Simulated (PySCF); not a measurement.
## HAt: script and output

Input:

```python
from pyscf import gto, scf, mp

mol = gto.M(
    atom='H 0 0 0; At 0 0 1.571',
    basis='def2-tzvpp',
    ecp={'At': 'def2-tzvpp'},
    charge=0,
    spin=0,
    verbose=4,
)
mf = scf.RHF(mol)
field = 0.01  # electric field along z, atomic units
h = mf.get_hcore() + field*mol.intor('int1e_r')[2]
mf.get_hcore = lambda *args: h
e_nuc = mol.energy_nuc() - field*mol.atom_charges() @ mol.atom_coords()[:, 2]
mf.energy_nuc = lambda *args: e_nuc
mf.kernel()
mp.MP2(mf, frozen=4).kernel()
mf.dip_moment()
print('orbital energies (hartree):', mf.mo_energy[..., max(0, mol.nelec[1]-3):mol.nelec[0]+3].round(4))
```

```bash
$ OMP_NUM_THREADS=1 python input.py
```

The log (some set-up lines and the per-cycle HOMO/LUMO lines with their warnings removed):

```
PySCF version 2.14.0

[INPUT] verbose = 4
[INPUT] num. atoms = 2
[INPUT] num. electrons = 26
[INPUT] charge = 0
[INPUT] spin (= nelec alpha-beta = 2S) = 0
[INPUT] symmetry False subgroup None
[INPUT] Mole.unit = angstrom
[INPUT] Symbol           X                Y                Z      unit          X                Y                Z       unit  Magmom
[INPUT]  1 H      0.000000000000   0.000000000000   0.000000000000 AA    0.000000000000   0.000000000000   0.000000000000 Bohr   0.0
[INPUT]  2 At     0.000000000000   0.000000000000   1.571000000000 AA    0.000000000000   0.000000000000   2.968759741692 Bohr   0.0

nuclear repulsion = 8.42102499872693
number of shells = 22
number of NR pGTOs = 111
number of NR cGTOs = 64
basis = def2-tzvpp
ecp = {'At': 'def2-tzvpp'}

******** <class 'pyscf.scf.hf.RHF'> ********
method = RHF
initial guess = minao
damping factor = 0
level_shift factor = 0
DIIS = <class 'pyscf.scf.diis.CDIIS'>
diis_start_cycle = 1
diis_space = 8
diis_damp = 0
SCF conv_tol = 1e-09
SCF conv_tol_grad = None
SCF max_cycles = 50
direct_scf = True
direct_scf_tol = 1e-13
Set gradient conv threshold to 3.16228e-05
Initial guess from minao.
init E= -224.001642439895
cycle= 1 E= -261.106077472597  delta_E= -37.1  |g|= 2.41  |ddm|= 12.7
cycle= 2 E= -261.757485210502  delta_E= -0.651  |g|= 1.14  |ddm|=  5.2
cycle= 3 E= -261.925638681055  delta_E= -0.168  |g|= 0.106  |ddm|=  1.4
cycle= 4 E= -261.92710963781  delta_E= -0.00147  |g|= 0.0525  |ddm|= 0.136
cycle= 5 E= -261.927457656597  delta_E= -0.000348  |g|= 0.00765  |ddm|= 0.0348
cycle= 6 E= -261.927491875974  delta_E= -3.42e-05  |g|= 0.00121  |ddm|= 0.0176
cycle= 7 E= -261.927493305356  delta_E= -1.43e-06  |g|= 0.000164  |ddm|= 0.004
cycle= 8 E= -261.927493321519  delta_E= -1.62e-08  |g|= 3.67e-05  |ddm|= 0.000614
cycle= 9 E= -261.92749332196  delta_E= -4.41e-10  |g|= 3.77e-06  |ddm|= 9.67e-05
Extra cycle  E= -261.927493321969  delta_E= -9.09e-12  |g|= 1.42e-06  |ddm|= 1.05e-05
converged SCF energy = -261.927493321969

******** <class 'pyscf.mp.mp2.RMP2'> ********
nocc = 9, nmo = 60
frozen orbitals 4
E(RMP2) = -262.462622079395  E_corr = -0.535128757426017
E(SCS-RMP2) = -262.400297424073  E_corr = -0.472804102104117
E_corr(same-spin) = -0.195404315546658
E_corr(oppo-spin) = -0.339724441879359
Dipole moment(X, Y, Z, Debye):  0.00000, -0.00000,  0.62612
orbital energies (hartree): [-0.5039 -0.3387 -0.3387  0.1234  0.2397  0.2829]
```

In short: E(SCF) = -261.927493 Eh, 9 cycles, E(MP2) − E(SCF) = -0.53513 Eh, μz(SCF) = 0.63 D.

Hardware: Arm Neoverse V2, 1 thread, shared host. Wall time 0.97 s.

Stability towards an unrestricted solution was not tested. The bond length is a typed value, not an optimised one.
